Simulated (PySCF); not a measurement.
# Two-component Hartree-Fock for Am⁴⁺ (americium, charge +4)

Start: [Rn] 5f5; 5f5/2 filled at m_j = -3/2, -1/2, +1/2, +3/2, +5/2. Calculated with PySCF 2.14 in dyall-v2z (26s23p17d12f2g, 282 functions): generalised Hartree-Fock with the X2C-1e Hamiltonian and a Gaussian nucleus; one run each with spin-orbit coupling (SO) switched off, then screened by Boettger's factors.

```json
{"spinor shell": "1s1/2", "electrons": "2", "ε, spin-free (eV)": "-125842.1", "ε, screened SO (eV)": "-125743.9", "weight of nominal j (screened SO)": "1.000", "rms radius, screened SO (bohr)": "0.0145"}
{"spinor shell": "2s1/2", "electrons": "2", "ε, spin-free (eV)": "-24041.6", "ε, screened SO (eV)": "-24009.8", "weight of nominal j (screened SO)": "1.000", "rms radius, screened SO (bohr)": "0.0589"}
{"spinor shell": "2p1/2", "electrons": "2", "ε, spin-free (eV)": "-19822.2", "ε, screened SO (eV)": "-23158.5", "weight of nominal j (screened SO)": "1.000", "rms radius, screened SO (bohr)": "0.0492"}
{"spinor shell": "2p3/2", "electrons": "4", "ε, spin-free (eV)": "-19822.2", "ε, screened SO (eV)": "-18664.2", "weight of nominal j (screened SO)": "1.000", "rms radius, screened SO (bohr)": "0.0592"}
{"spinor shell": "3s1/2", "electrons": "2", "ε, spin-free (eV)": "-6256.1", "ε, screened SO (eV)": "-6245.3", "weight of nominal j (screened SO)": "1.000", "rms radius, screened SO (bohr)": "0.150"}
{"spinor shell": "3p1/2", "electrons": "2", "ε, spin-free (eV)": "-5080.5", "ε, screened SO (eV)": "-5858.0", "weight of nominal j (screened SO)": "1.000", "rms radius, screened SO (bohr)": "0.143"}
{"spinor shell": "3p3/2", "electrons": "4", "ε, spin-free (eV)": "-5080.5", "ε, screened SO (eV)": "-4801.8", "weight of nominal j (screened SO)": "1.000", "rms radius, screened SO (bohr)": "0.162"}
{"spinor shell": "3d3/2", "electrons": "4", "ε, spin-free (eV)": "-4075.7", "ε, screened SO (eV)": "-4198.6", "weight of nominal j (screened SO)": "1.000", "rms radius, screened SO (bohr)": "0.141"}
{"spinor shell": "3d5/2", "electrons": "6", "ε, spin-free (eV)": "-4075.7", "ε, screened SO (eV)": "-3986.7", "weight of nominal j (screened SO)": "1.000", "rms radius, screened SO (bohr)": "0.146"}
{"spinor shell": "4s1/2", "electrons": "2", "ε, spin-free (eV)": "-1704.5", "ε, screened SO (eV)": "-1700.6", "weight of nominal j (screened SO)": "1.000", "rms radius, screened SO (bohr)": "0.323"}
{"spinor shell": "4p1/2", "electrons": "2", "ε, spin-free (eV)": "-1315.2", "ε, screened SO (eV)": "-1522.9", "weight of nominal j (screened SO)": "1.000", "rms radius, screened SO (bohr)": "0.322"}
{"spinor shell": "4p3/2", "electrons": "4", "ε, spin-free (eV)": "-1315.2", "ε, screened SO (eV)": "-1239.2", "weight of nominal j (screened SO)": "1.000", "rms radius, screened SO (bohr)": "0.360"}
{"spinor shell": "4d3/2", "electrons": "4", "ε, spin-free (eV)": "-927.02", "ε, screened SO (eV)": "-957.10", "weight of nominal j (screened SO)": "1.000", "rms radius, screened SO (bohr)": "0.358"}
{"spinor shell": "4d5/2", "electrons": "6", "ε, spin-free (eV)": "-927.02", "ε, screened SO (eV)": "-904.00", "weight of nominal j (screened SO)": "1.000", "rms radius, screened SO (bohr)": "0.369"}
{"spinor shell": "4f5/2", "electrons": "6", "ε, spin-free (eV)": "-524.31", "ε, screened SO (eV)": "-530.73", "weight of nominal j (screened SO)": "0.996", "rms radius, screened SO (bohr)": "0.357"}
{"spinor shell": "4f7/2", "electrons": "8", "ε, spin-free (eV)": "-524.31", "ε, screened SO (eV)": "-515.86", "weight of nominal j (screened SO)": "0.997", "rms radius, screened SO (bohr)": "0.362"}
{"spinor shell": "5s1/2", "electrons": "2", "ε, spin-free (eV)": "-433.04", "ε, screened SO (eV)": "-431.67", "weight of nominal j (screened SO)": "1.000", "rms radius, screened SO (bohr)": "0.667"}
{"spinor shell": "5p1/2", "electrons": "2", "ε, spin-free (eV)": "-307.87", "ε, screened SO (eV)": "-359.29", "weight of nominal j (screened SO)": "0.998", "rms radius, screened SO (bohr)": "0.693"}
{"spinor shell": "5p3/2", "electrons": "4", "ε, spin-free (eV)": "-307.87", "ε, screened SO (eV)": "-288.38", "weight of nominal j (screened SO)": "0.999", "rms radius, screened SO (bohr)": "0.771"}
{"spinor shell": "5d3/2", "electrons": "4", "ε, spin-free (eV)": "-172.23", "ε, screened SO (eV)": "-181.42", "weight of nominal j (screened SO)": "0.928", "rms radius, screened SO (bohr)": "0.866"}
{"spinor shell": "5d5/2", "electrons": "6", "ε, spin-free (eV)": "-172.23", "ε, screened SO (eV)": "-164.92", "weight of nominal j (screened SO)": "0.952", "rms radius, screened SO (bohr)": "0.886"}
{"spinor shell": "6s1/2", "electrons": "2", "ε, spin-free (eV)": "-102.90", "ε, screened SO (eV)": "-102.63", "weight of nominal j (screened SO)": "1.000", "rms radius, screened SO (bohr)": "1.45"}
{"spinor shell": "6p1/2", "electrons": "2", "ε, spin-free (eV)": "-68.234", "ε, screened SO (eV)": "-78.759", "weight of nominal j (screened SO)": "0.986", "rms radius, screened SO (bohr)": "1.58"}
{"spinor shell": "6p3/2", "electrons": "4", "ε, spin-free (eV)": "-68.234", "ε, screened SO (eV)": "-64.339", "weight of nominal j (screened SO)": "0.993", "rms radius, screened SO (bohr)": "1.80"}
{"spinor shell": "5f5/2", "electrons": "5", "ε, spin-free (eV)": "-54.267", "ε, screened SO (eV)": "-54.040", "weight of nominal j (screened SO)": "0.762", "rms radius, screened SO (bohr)": "1.26"}
```

```
   quantity     spin-free   screened SO
E (hartree)  -30354.81652  -30461.60801
        M_J           5/2           5/2
       ⟨J²⟩        13.774        11.608
       ⟨L²⟩        30.020        28.337
       ⟨S²⟩         8.755         8.171
```

The determinant has a definite M_J but mixes levels of different J.

Each row is a mean over spinors that exchange with the open shell spreads, by up to 7.446 eV (5d3/2).

Rows whose weight is well below 1 are mixtures of j = l ± 1/2: exchange outweighs spin-orbit coupling there, and the label is only the starting occupation.

Breit and QED terms are absent; they matter most for the inner s and p1/2 levels.

Densities and radii are taken from the X2C orbitals without a picture-change correction, which distorts them close to the nucleus.

Without spin-orbit coupling the j labels of p, d and f shells carry no meaning; the spin-free column gives the mean over the occupied spinors of each nl shell, and its ⟨J²⟩ belongs to a mixture of degenerate components.

Of two timed runs behind this, the shorter took 30 s of wall time and the longer 3.8 min, on 8 threads of Intel Xeon Platinum 8559C. The hosts were shared with other jobs, which can slow a run. Work shared with other runs, such as the integrals, isn't counted.
